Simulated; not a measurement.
Isomers of CH4S3. Isolated molecules, 0 K electronic values unless said otherwise. One relaxed conformer stands for each flexible species; it need not be the lowest. Strings in code marks are SMILES.

Quantity: electronic energy of isomers of CH4S3 relative to `CSSS` (C–S–S–S torsion 83°, S–S–S–H torsion -91°), in kJ/mol.

Case: `SCSS`. Geometry of `SCSS` (neutral, multiplicity 1, Å):

```xyz
8

S     -1.4562     0.7330    -0.9750
C     -0.5796    -0.5664    -0.0619
S      0.5983    -0.0310     1.2266
S      2.0231     1.0085     0.1663
H     -2.1049     1.2453     0.0839
H     -1.2827    -1.2128     0.4645
H     -0.0586    -1.1603    -0.8101
H      2.8606    -0.0164    -0.0942
```

Question: What electronic energy of isomers of CH4S3 relative to `CSSS` (C–S–S–S torsion 83°, S–S–S–H torsion -91°) does frozen-core MP2/cc-pVTZ // B3LYP-D3(BJ)/def2-TZVP give?

Answer: 27.94 kJ/mol.
